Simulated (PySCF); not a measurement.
Cost of one run: shielding job, `C#[C][Al]([F])[C]#C`.

Method: GIAO B97-D/pcSseg-2 NMR shielding, non-relativistic, gas phase (PySCF 2.14.0, density-fitted response routines). Geometry: PBE0-D3(BJ)/def2-SVP. Work: shieldings, density fitting. The input is one job of a driver script: a line of settings, then coordinates in Å.

Command:
```bash
OMP_NUM_THREADS=1 python probes_run.py task.json out
```

Input:
```
{"job": {"kind": "nmr", "xc": "B97-D", "basis": "pcSseg-2", "pop": false}, "charge": 0, "multiplicity": 1}
C      2.261484     1.550313     0.927881
C      1.471151     0.779865     0.407359
Al     0.239792    -0.416109    -0.387376
F      0.686751    -1.184510    -1.789057
C     -1.467698    -0.779298     0.344810
C     -2.564088    -1.000650     0.833069
H      2.961623     2.228424     1.384913
H     -3.532609    -1.198192     1.261031
```

Hardware: one thread, Arm Neoverse V2 (aarch64), no GPU, shared host with 192 logical CPUs at a one-minute load of 52. PySCF's memory limit was set to 1760 MB.

**Question.** How large is the basis?

**Answer.** 251 functions for 48 electrons, with 706 fitting functions; the fitted three-index integrals, 706 × 251 × 252/2 numbers of 8 bytes, come to 170 MiB.

**Question.** Which is nearest to the wall time?
A. 3.1 s
B. 3.3 min
C. 25 s

**Answer.** C. The run took 25 s. The SCF took 17 cycles.

**Question.** Estimate the peak memory.

**Answer.** About 0.75 GiB. Peak memory is the resident size of the whole Python process, interpreter and libraries included.

**Question.** At this speed, how long would 20000 such jobs take on 32 cores, one job a core?

**Answer.** 20000/32 gives 625 rounds of 25 s, about 4.3 h of wall time and 140 core-hours, if the jobs don't slow each other.

The SCF part of the output:
```
coarse grid: 8296 points
cycle   1  E = -495.6118901139  dE =  4.969e-01  |g| = 9.667e-01  |ddm| = 2.750e+00
cycle   2  E = -495.0019221349  dE =  6.100e-01  |g| = 2.054e+00  |ddm| = 2.947e+00
cycle   3  E = -495.7661087261  dE = -7.642e-01  |g| = 3.794e-01  |ddm| = 1.950e+00
cycle   4  E = -495.7956897613  dE = -2.958e-02  |g| = 1.675e-01  |ddm| = 4.182e-01
cycle   5  E = -495.7972432197  dE = -1.553e-03  |g| = 1.570e-01  |ddm| = 1.758e-01
cycle   6  E = -495.8033573628  dE = -6.114e-03  |g| = 1.155e-02  |ddm| = 1.054e-01
cycle   7  E = -495.8033816022  dE = -2.424e-05  |g| = 2.179e-03  |ddm| = 1.046e-02
cycle   8  E = -495.8033819559  dE = -3.537e-07  |g| = 1.082e-03  |ddm| = 1.705e-03
final grid: 79072 points
cycle   9  E = -495.8030260914  dE = -8.756e-05  |g| = 1.991e-02  |ddm| = 2.281e-01
cycle  10  E = -495.8028412562  dE =  1.848e-04  |g| = 3.785e-02  |ddm| = 3.161e-02
cycle  11  E = -495.8030709322  dE = -2.297e-04  |g| = 6.726e-03  |ddm| = 2.222e-02
cycle  12  E = -495.8030776876  dE = -6.755e-06  |g| = 3.926e-03  |ddm| = 6.355e-03
cycle  13  E = -495.8030814396  dE = -3.752e-06  |g| = 3.817e-04  |ddm| = 2.371e-03
cycle  14  E = -495.8030814710  dE = -3.144e-08  |g| = 2.178e-04  |ddm| = 5.011e-04
cycle  15  E = -495.8030814789  dE = -7.849e-09  |g| = 1.303e-04  |ddm| = 1.917e-04
cycle  16  E = -495.8030814833  dE = -4.433e-09  |g| = 8.377e-06  |ddm| = 1.018e-04
cycle  17  E = -495.8030814833  dE = -1.796e-11  |g| = 1.899e-06  |ddm| = 1.084e-05
converged SCF energy = -495.8030814833
```

On the final grid dE counts from the start density on that grid.

The host was shared with other jobs, so the times are rough.

Note: B97-D ran without an empirical dispersion term, which enters the total energy and its gradient alone.
